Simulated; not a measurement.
Reactions of `CCOC=O`.

Computed with an electronic-structure code on PBE0-D4/def2-TZVP structures; ΔE is electronic, products minus reactants. CCSD(T)/CBS is the MP2 limit (def2-TZVPP, def2-QZVPP) plus CCSD(T) − MP2 in def2-TZVPP, frozen cores. This one scheme is used for every species. DFT in def2-TZVPP. def2 core potentials past Kr. For In, Sn outer-core shells are correlated without core-valence functions, which leaves a few kJ/mol of doubt a bond. Each species was taken in one conformer, which may not be the lowest.

```csv
reaction,CCSD(T)/CBS(def2) (kJ/mol)
`CCOC=O` + `FBCF` → `O=CC(F)BF` + ethanol,61
`CCOC=O` + `[OH][In]([OH])[O][SiH3]` → `C[O][In]([OH])[O][SiH3]` + `COC=O`,75
`CCOC=O` + `BOCF` → `BOC(C)F` + `COC=O`,-16
`CCOC=O` + `C[NH][SnH]([F])[Cl]` → `CC[N](C)[SnH]([F])[Cl]` + `O=CO`,-16
`CCOC=O` + `CO[SiH2]Cl` → `CC[SiH](Cl)OC` + `O=CO`,-75
`CCOC=O` + dimethyl ether → `COCCOC=O` + CH₄,-14
`CCOC=O` + CH₃OH → `COCOC=O` + CH₄,?
`CCOC=O` + `OC(F)[SiH3]` → `O=COC(F)[SiH3]` + ethanol,?
```

Task: Fill in the missing values. (An estimate is asked.)

Result: Computed: `CCOC=O` + CH₃OH → `COCOC=O` + CH₄: +12.6 kJ/mol; `CCOC=O` + `OC(F)[SiH3]` → `O=COC(F)[SiH3]` + ethanol: +22.4 kJ/mol.

Largest T1 diagnostic: 0.016, for `[OH][In]([OH])[O][SiH3]`.

Wall times of runs on species here (5 to 16 atoms): PBE0-D4/def2-TZVPP single point (21 runs), 0.25 to 38 s each on 2 to 4 threads, plus one NVIDIA H100 GPU for 3 of the runs; CCSD(T)/def2-QZVPP single point (3 runs), 4.8 s to 8 min each on 2 threads. They ran on various AMD EPYC and Arm Neoverse processors (where recorded). Some hosts and some GPUs were shared with other jobs. The program was a development build.
